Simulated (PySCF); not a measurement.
C2H9GaS (SMILES S.[CH3][GaH][CH3]), singlet, geometry from GFN2-xTB (such geometries of metal compounds can be far from the true shape) (in this run its highest filled SCF level lies above zero, so its values depend strongly on the basis, on diffuse functions most of all), atoms displaced at random by about 0.08 Å a coordinate; PBE0/STO-3G, gradient by finite differences (PySCF).

Here is a job for PySCF.
```python
from pyscf import gto, scf, dft

mol = gto.Mole()
mol.atom = '''
    Ga    0.61103764    0.14119992   -0.11488089
    H     1.60931238   -1.00992636   -0.59470070
    C     1.02074668    0.94861797    1.74731593
    H     1.83614920    1.75007762    1.68008901
    H     1.07209989    0.07756721    2.44401828
    H     0.07153702    1.52040364    1.85193619
    C    -0.33672345    1.28987313   -1.47138434
    H     0.43875112    1.93983494   -2.10556847
    H    -1.18213115    1.83590585   -1.18904620
    H    -0.88317079    0.61195335   -2.56417090
    S    -1.39679890   -1.43959418    0.45718021
    H    -2.18604922   -0.64273556    0.17371619
    H    -1.23410166   -1.87591132   -0.83537412
'''
mol.basis = 'sto-3g'
mol.verbose = 4
mol.build()

mf = dft.RKS(mol)
mf.xc = 'pbe0'
mf.conv_tol = 1e-11
mf.kernel()
scan, done = mf.as_scanner(), []
scan.scf_summary = {}
def energy(d):
    c = mol.atom_coords()
    c[8, 0] += d
    e = scan(mol.set_geom_(c, unit='Bohr', inplace=False))
    done.append(scan.converged)
    return e
h = 1e-5
fd = (energy(h) - energy(-h)) / (2 * h)
print('dE/dx =', fd)
```

What the program printed (banner, timings and long lists left out):

```
PySCF version 2.14.0

[INPUT] verbose = 4
[INPUT] num. atoms = 13
[INPUT] num. electrons = 68
[INPUT] charge = 0
[INPUT] spin (= nelec alpha-beta = 2S) = 0
[INPUT] symmetry False subgroup None
[INPUT] Mole.unit = angstrom
[INPUT] Symbol           X                Y                Z      unit          X                Y                Z       unit  Magmom
[...]
nuclear repulsion = 350.838698709057
number of shells = 28
number of NR pGTOs = 138
number of NR cGTOs = 46
basis = sto-3g
ecp = {}

******** <class 'pyscf.dft.rks.RKS'> ********
method = RKS
initial guess = minao
damping factor = 0
level_shift factor = 0
DIIS = <class 'pyscf.scf.diis.CDIIS'>
diis_start_cycle = 1
diis_space = 8
diis_damp = 0
SCF conv_tol = 1e-11
SCF conv_tol_grad = None
SCF max_cycles = 50
direct_scf = True
direct_scf_tol = 1e-13
XC library pyscf.dft.libxc version 7.1.2
    S. Lehtola, C. Steigemann, M. J. T. Oliveira, and M. A. L. Marques,  SoftwareX 7, 1–5 (2018)
XC functionals = pbe0
    C. Adamo and V. Barone,  J. Chem. Phys. 110, 6158 (1999)
    M. Ernzerhof and G. E. Scuseria,  J. Chem. Phys. 110, 5029 (1999)
radial grids:
    Treutler-Ahlrichs [JCP 102, 346 (1995); DOI:10.1063/1.469408] (M4) radial grids

becke partition: Becke, JCP 88, 2547 (1988); DOI:10.1063/1.454033
pruning grids: <function nwchem_prune>
grids dens level: 3
symmetrized grids: False
atomic radii adjust function: <function treutler_atomic_radii_adjust>
small_rho_cutoff = 0
Set gradient conv threshold to 3.16228e-06
Initial guess from minao.
tot grids = 156296
init E= -2373.58224064913
[...]
cycle= 1 E= -2375.81714738241  delta_E= -2.23  |g|= 0.726  |ddm|= 3.97
[...]
cycle= 2 E= -2330.30057528996  delta_E= 45.5  |g|= 6.75  |ddm|= 12.2
[...]
cycle= 3 E= -2376.05275617268  delta_E= -45.8  |g|= 0.445  |ddm|=   12
[...]
cycle= 4 E= -2376.11066121962  delta_E= -0.0579  |g|= 0.177  |ddm|= 0.788
[...]
cycle= 5 E= -2376.12314480599  delta_E= -0.0125  |g|= 0.0411  |ddm|= 0.31
[...]
cycle= 6 E= -2376.12377716265  delta_E= -0.000632  |g|= 0.0255  |ddm|= 0.105
[...]
cycle= 7 E= -2376.12410257529  delta_E= -0.000325  |g|= 0.00481  |ddm|= 0.0649
[...]
cycle= 8 E= -2376.12419420359  delta_E= -9.16e-05  |g|= 0.00566  |ddm|= 0.0705
[...]
cycle= 9 E= -2376.12422087202  delta_E= -2.67e-05  |g|= 0.00817  |ddm|= 0.0446
[...]
cycle= 10 E= -2376.12425084328  delta_E= -3e-05  |g|= 0.00549  |ddm|= 0.0255
[...]
cycle= 11 E= -2376.12428766831  delta_E= -3.68e-05  |g|= 0.00134  |ddm|= 0.0628
[...]
[...]
converged SCF energy = -2376.12429557254
converged SCF energy = -2376.12429526318
[...]
   5 H      1.072099890000   0.077567210000   2.444018280000 AA    2.025975170276   0.146580783147   4.618525192631 Bohr
   6 H      0.071537020000   1.520403640000   1.851936190000 AA    0.135185375568   2.873146478392   3.499652199270 Bohr
   7 C     -0.336723450000   1.289873130000  -1.471384340000 AA   -0.636315100219   2.437506951136  -2.780513426574 Bohr
   8 H      0.438751120000   1.939834940000  -2.105568470000 AA    0.829119453646   3.665756763462  -3.978947744819 Bohr
   9 H     -1.182136441772   1.835905850000  -1.189046200000 AA   -2.233914116817   3.469359246987  -2.246971667455 Bohr
  10 H     -0.883170790000   0.611953350000  -2.564170900000 AA   -1.668950914316   1.156424232510  -4.845580737580 Bohr
  11 S     -1.396798900000  -1.439594180000   0.457180210000 AA   -2.639567372094  -2.720438730718   0.863945386471 Bohr
  12 H     -2.186049220000  -0.642735560000   0.173716190000 AA   -4.131034320619  -1.214594178919   0.328276022503 Bohr
  13 H     -1.234101660000  -1.875911320000  -0.835374120000 AA   -2.332114147271  -3.544958628771  -1.578628298350 Bohr

******** <class 'pyscf.scf.hf.RKS_Scanner'> ********
method = RKS_Scanner
initial guess = minao
damping factor = 0
level_shift factor = 0
DIIS = <class 'pyscf.scf.diis.CDIIS'>
diis_start_cycle = 1
diis_space = 8
diis_damp = 0
SCF conv_tol = 1e-11
SCF conv_tol_grad = None
SCF max_cycles = 50
direct_scf = True
direct_scf_tol = 1e-13
XC library pyscf.dft.libxc version 7.1.2
    S. Lehtola, C. Steigemann, M. J. T. Oliveira, and M. A. L. Marques,  SoftwareX 7, 1–5 (2018)
XC functionals = pbe0
    C. Adamo and V. Barone,  J. Chem. Phys. 110, 6158 (1999)
    M. Ernzerhof and G. E. Scuseria,  J. Chem. Phys. 110, 5029 (1999)
radial grids:
    Treutler-Ahlrichs [JCP 102, 346 (1995); DOI:10.1063/1.469408] (M4) radial grids

becke partition: Becke, JCP 88, 2547 (1988); DOI:10.1063/1.454033
pruning grids: <function nwchem_prune>
grids dens level: 3
symmetrized grids: False
atomic radii adjust function: <function treutler_atomic_radii_adjust>
small_rho_cutoff = 0
Set gradient conv threshold to 3.16228e-06
tot grids = 156296
init E= -2376.12429398289
[...]
cycle= 1 E= -2376.12429588188  delta_E= -1.9e-06  |g|= 2.4e-06  |ddm|= 9.88e-06
[...]
cycle= 2 E= -2376.12429588188  delta_E= 2.27e-12  |g|= 2.6e-06  |ddm|= 8.24e-06
[...]
Extra cycle  E= -2376.12429588187  delta_E= 4.09e-12  |g|= 4.7e-06  |ddm|= 1.17e-05
converged SCF energy = -2376.12429588187
dE/dx = 0.030934893402445592
```
